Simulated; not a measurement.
All-electron atom: Bk+ in [Rn] 5f6.5 7s0.5 7p3 (fractional occupations, a model configuration). Method: Dirac Kohn-Sham, PBEsol, spin-unpolarised, spherical densities, point nucleus; open shells fill j = l - 1/2 first; computed with a radial shooting solver on a logarithmic mesh with Libxc functionals.

Unscreened Slater integrals over Kohn-Sham orbitals (cm^-1). Large and small components are both included.

F0(7p3/2,7p3/2): 47593
F2(7p3/2,7p3/2): 26484
F0(7p3/2,7p1/2): 50385
G2(7p3/2,7p1/2): 26269
F0(7p3/2,7s1/2): 53297
G1(7p3/2,7s1/2): 28122
F0(7p3/2,5f7/2): 61136
F2(7p3/2,5f7/2): 10580
G2(7p3/2,5f7/2): 2671.5
G4(7p3/2,5f7/2): 2425.2
F0(7p1/2,7p1/2): 54063
F0(7p1/2,7s1/2): 58091
G1(7p1/2,7s1/2): 38436
F0(7p1/2,5f7/2): 68821
G4(7p1/2,5f7/2): 3122.1
F0(7s1/2,7s1/2): 63682
F0(7s1/2,5f7/2): 80062
G3(7s1/2,5f7/2): 4793.0
F0(5f7/2,5f7/2): 177460
F2(5f7/2,5f7/2): 88843
F4(5f7/2,5f7/2): 58207
F6(5f7/2,5f7/2): 42802

Cost: the run behind this took 0.19 s (wall time) on one thread (processor not recorded).
